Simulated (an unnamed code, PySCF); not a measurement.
Energy difference 2 R1 → P1, each structure at its B3LYP-D3(BJ)/def2-SVP stationary point, reached from a drawn start (curvature not checked).
R1: H3O3Sn (SMILES [OH][Sn]([OH])[OH]), charge 0, multiplicity 2.
P1, H6O6Sn2 (charge 0, multiplicity 1):
```json
[
 {"atom": "O", "x (Å)": "-2.1621", "y (Å)": "1.5025", "z (Å)": "-1.0243"},
 {"atom": "Sn", "x (Å)": "-1.3907", "y (Å)": "-0.0733", "z (Å)": "-0.0839"},
 {"atom": "O", "x (Å)": "-2.0010", "y (Å)": "-1.6889", "z (Å)": "-1.0740"},
 {"atom": "O", "x (Å)": "-2.2483", "y (Å)": "-0.1465", "z (Å)": "1.7108"},
 {"atom": "Sn", "x (Å)": "1.3913", "y (Å)": "0.0730", "z (Å)": "0.0839"},
 {"atom": "O", "x (Å)": "2.2474", "y (Å)": "0.1531", "z (Å)": "-1.7114"},
 {"atom": "O", "x (Å)": "2.1651", "y (Å)": "-1.5043", "z (Å)": "1.0197"},
 {"atom": "O", "x (Å)": "1.9988", "y (Å)": "1.6860", "z (Å)": "1.0798"},
 {"atom": "H", "x (Å)": "-2.7661", "y (Å)": "1.9813", "z (Å)": "-0.4361"},
 {"atom": "H", "x (Å)": "-2.4919", "y (Å)": "-1.4302", "z (Å)": "-1.8691"},
 {"atom": "H", "x (Å)": "-2.7466", "y (Å)": "-0.9721", "z (Å)": "1.8114"},
 {"atom": "H", "x (Å)": "2.7469", "y (Å)": "0.9784", "z (Å)": "-1.8084"},
 {"atom": "H", "x (Å)": "2.7655", "y (Å)": "-1.9840", "z (Å)": "0.4285"},
 {"atom": "H", "x (Å)": "2.4915", "y (Å)": "1.4251", "z (Å)": "1.8730"}
]
```

P less R. No zero-point or thermal terms; singlets are restricted closed shells; open shells are unrestricted; no spin–orbit coupling. One arrangement of each flexible species, with no search for the lowest.

Frozen-core correlation throughout. In cc and def2 sets filled d and f shells under p-block atoms count as core. CBS: X⁻³ extrapolation of the correlation energy, Hartree–Fock from the larger set.

The values were computed with the unnamed code (Gaussian basis) for Hartree–Fock, density functionals and correlated methods; PySCF for the D3/D4 terms. No computed number here is a measurement. Elements past Kr take the def2 small-core potentials, without spin–orbit coupling.

Question: Predict the reaction energy from HF/def2-TZVPPD.

Answer: -43.4 kcal/mol

Question: Predict the reaction energy from PBE-D3(BJ)/def2-TZVPPD.

Answer: -44.5 kcal/mol

Question: Estimate the reaction energy that MP2/CBS(def2-TZVPPD, def2-QZVPPD) + ΔCCSD(T)/def2-SVPD returns for this input.

Answer: -56.8 kcal/mol

The unnamed code is a first-principles code.
